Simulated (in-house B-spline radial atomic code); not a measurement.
# Am²⁺: [Xe] 4f14 5d10 5f7 6s2 6p5 9s1 (an excited or competing configuration)

All numbers are computed (Dirac-Hartree-Fock, average of configuration; Fermi nucleus of rms radius 5.9048 fm) with an all-electron radial atomic-structure program (B-spline basis), not measured.

Effective charges: Z_r = [3n² - l(l+1)]/(2<r>) from the radius, Z_e = n√(-2ε) from the energy, and Slater's rules. Values are occupation-weighted means over j. An effective charge above Z reflects the relativistic contraction of the inner shells.

| shell | electrons | ε (eV) | <r> (bohr) | Z_r | Z_e | Slater |
| --- | --- | --- | --- | --- | --- | --- |
| 1s | 2 | -125930 | 0.01302 | 115.25 | 96.21 | 94.70 |
| 2s | 2 | -24023 | 0.05377 | 111.58 | 84.04 | 90.85 |
| 2p | 6 | -20167 | 0.05047 | 99.08 | 77.00 | 90.85 |
| 3s | 2 | -6230.6 | 0.1401 | 96.37 | 64.20 | 83.75 |
| 3p | 6 | -5137.1 | 0.1441 | 86.74 | 58.29 | 83.75 |
| 3d | 10 | -4050.4 | 0.133 | 78.95 | 51.76 | 73.85 |
| 4s | 2 | -1680.1 | 0.3036 | 79.04 | 44.45 | 67.25 |
| 4p | 6 | -1312.6 | 0.3255 | 70.66 | 39.29 | 67.25 |
| 4d | 10 | -903.03 | 0.3396 | 61.84 | 32.59 | 55.85 |
| 4f | 14 | -499.77 | 0.3337 | 53.94 | 24.24 | 44.45 |
| 5s | 2 | -409.75 | 0.6313 | 59.40 | 27.44 | 37.35 |
| 5p | 6 | -290.35 | 0.706 | 51.70 | 23.10 | 37.35 |
| 5d | 10 | -150.54 | 0.8292 | 41.61 | 16.63 | 23.85 |
| 6s | 2 | -82.71 | 1.4 | 38.57 | 14.79 | 11.65 |
| 6p | 5 | -51.721 | 1.688 | 31.40 | 11.70 | 11.65 |
| 5f | 7 | -31.2 | 1.255 | 25.09 | 7.57 | 14.90 |
| 9s | 1 | -5.6584 | 10.93 | 11.12 | 5.80 | 3.00 |

The least bound orbital is 9s1/2 at -5.658 eV, and it is also the most diffuse (<r> = 10.93 bohr).

Spin-orbit splittings of the orbital energies (j = l + 1/2 above j = l - 1/2 when positive): 2p 4499 eV, 3p 1056 eV, 3d 208.7 eV, 4p 283.1 eV, 4d 51.85 eV, 4f 13.71 eV, 5p 69.01 eV, 5d 10.54 eV, 6p 12.04 eV, 5f 1.159 eV.

For the 1s electron the small component carries 13.7 % of the norm, the zero-frequency Breit interaction raises the level by 572 eV, self-energy by 399.4 eV, and vacuum polarisation lowers it by 104.4 eV.

The run behind this took 2.2 s of wall time on one thread (processor not recorded).
